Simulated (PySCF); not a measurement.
From one molecule to another.

First species: C₄H₉FOSi.
Z-matrix (Å and degrees, PBE0-D3(BJ)/def2-SVP geometry), rows numbered from 1:
```
F 
C   1  1.3722
C   2  1.5139  1  109.77
C   3  1.5313  2  113.76  1    59.58
C   4  1.5358  3  107.78  2   160.91
Si  5  1.8876  4  100.57  3   -35.41
O   3  1.4168  2  107.42  1  -179.92
H   2  1.1021  1  109.37  3  -120.98
H   2  1.1040  1  109.32  3   120.13
H   3  1.1091  2  108.20  1   -61.80
H   4  1.1045  3  108.35  2    42.30
H   4  1.1004  3  110.75  2   -74.76
H   5  1.1031  4  111.01  3    80.25
H   5  1.0993  4  112.75  3  -159.17
H   6  1.4927  5  115.38  4   -96.14
H   6  1.4925  5  114.90  4   136.09
```

Second species: Al(SiH3)3.
SMILES: `[SiH3][Al]([SiH3])[SiH3]`

Levels: wB97X-D/def2-SVPD for HOMO energy, LUMO energy, HOMO–LUMO gap and static isotropic polarisability; TDDFT wB97X-D/def2-SVPD for lowest singlet excitation; TDA wB97X-D/def2-SVPD for lowest triplet excitation (Tamm–Dancoff). Geometries: PBE0-D3(BJ)/def2-SVP. Each structure is a single optimised conformer of the isolated species, non-relativistic unless stated. Electronic properties by PySCF.

```
                                property  column X  column Y
                             HOMO energy  -9.97 eV  -9.07 eV
                             LUMO energy   1.97 eV  -0.94 eV
                           HOMO–LUMO gap  11.94 eV   8.13 eV
               lowest singlet excitation   7.23 eV   3.57 eV
lowest triplet excitation (Tamm–Dancoff)   6.95 eV   3.10 eV
         static isotropic polarisability   75.0 au  131.5 au
```

Q: Which column belongs to which species?

A: Column X is the first species and column Y the second. The first has 16 atoms and 64 electrons, the second 13 and 64.

Q: How does each property change from the first species to the second?

A: HOMO energy +0.90 eV; LUMO energy -2.91 eV; HOMO–LUMO gap -3.81 eV; lowest singlet excitation -3.66 eV; lowest triplet excitation (Tamm–Dancoff) -3.85 eV; static isotropic polarisability +56.5 au.

On the first: S1 lies 4.71 eV below the HOMO–LUMO gap; its leading configuration is HOMO→LUMO, weight 0.86. The 10 singlets span 7.23 to 9.08 eV, and their oscillator strengths add up to 0.25.

On the second: No computed singlet falls in the visible range (750 to 380 nm, 1.65 to 3.26 eV); S1 lies 0.31 eV above its blue end. S1 lies 4.56 eV below the HOMO–LUMO gap.

Run times: of two timed runs behind this (TDDFT wB97X-D/def2-SVPD; inputs of 13 to 16 atoms), the shorter took 26 s of wall time and the longer 12 min, on one thread of Arm Neoverse V1 or Intel Xeon at 2.5 GHz. The hosts were shared, so the times are rough.
